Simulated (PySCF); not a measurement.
All of these have the formula C3H8O2Si2. Computed with TDDFT B3LYP/def2-SVPD, vertical, gas phase, core orbitals frozen in the response in PySCF. Geometries: GFN2-xTB; one conformer of each isolated species. Triplets are in the Tamm–Dancoff approximation.

A. `O([SiH2][SiH3])/C=C/C=O`
B. `C#C[Si@](C)(O)O[SiH3]`
C. `O=C(O)[SiH]1C[SiH2]C1`
D. `COC1=C[SiH2]O[SiH2]1`

Lowest singlet levels (six at most, fewer where fewer were computed) with oscillator strengths:

1. 4.80 eV (f 0.001); 5.66 eV (f 0.001); 6.12 eV (f 0.003); 6.42 eV (f 0.205); 6.69 eV (f 0.085); 6.75 eV (f 0.003); T1 4.21 eV
2. 6.21 eV (f 0.000); 6.38 eV (f 0.001); 6.40 eV (f 0.000); 7.09 eV (f 0.008); 7.14 eV (f 0.004); 7.20 eV (f 0.029); T1 5.13 eV
3. 3.65 eV (f 0.000); 5.22 eV (f 0.391); 5.39 eV (f 0.001); 5.45 eV (f 0.064); 6.02 eV (f 0.001); 6.20 eV (f 0.001); T1 3.21 eV
4. 5.70 eV (f 0.000); 6.24 eV (f 0.014); 6.27 eV (f 0.264); 6.46 eV (f 0.001); 6.81 eV (f 0.002); 6.86 eV (f 0.000); T1 4.20 eV

Task: Which spectrum belongs to which structure?

Result: 1 = C, 2 = B, 3 = A, 4 = D.
- A: S1 at 3.65 eV, HOMO→LUMO (98%); Löwdin shares by element: HOMO oxygen 64% or more, carbon 23% or more, hydrogen 9% or more; LUMO carbon 60%, oxygen 19% or more (atoms not listed hold the other 21%); HOMO -7.08 and LUMO -1.89 eV.
- B: S1 at 6.21 eV, HOMO→LUMO+1 (30%), HOMO→LUMO (26%), HOMO-1→LUMO+1 (17%); Löwdin shares by element: HOMO carbon 78% or more, oxygen 12%; LUMO silicon 31%, carbon 25% or more (atoms not listed hold the other 45%); HOMO -8.03 and LUMO -0.32 eV.
- C: S1 at 4.80 eV, HOMO→LUMO (89%); Löwdin shares by element: HOMO oxygen 52%, carbon 14% or more, silicon 11% or more (atoms not listed hold the other 23%); LUMO oxygen 30%, carbon 28% or more, silicon 15% or more (atoms not listed hold the other 28%); HOMO -7.52 and LUMO -1.31 eV.
- D: S1 at 5.70 eV, HOMO→LUMO+1 (99%); Löwdin shares by element: HOMO carbon 54% or more, oxygen 24% or more, silicon 6% or more (atoms not listed hold the other 15%); LUMO carbon 60% or more, oxygen 10% or more, silicon 8% or more (atoms not listed hold the other 22%); HOMO -6.90 and LUMO -0.39 eV; point group Cs, 2 of its 6 listed states under f = 0.0005.

Time and hardware: 4 timed runs behind this (TDDFT B3LYP/def2-SVPD; inputs of 15 atoms) needed 71 to 87 s of wall time each, on one thread of Arm Neoverse N1. The hosts were shared with other jobs, which can slow a run.
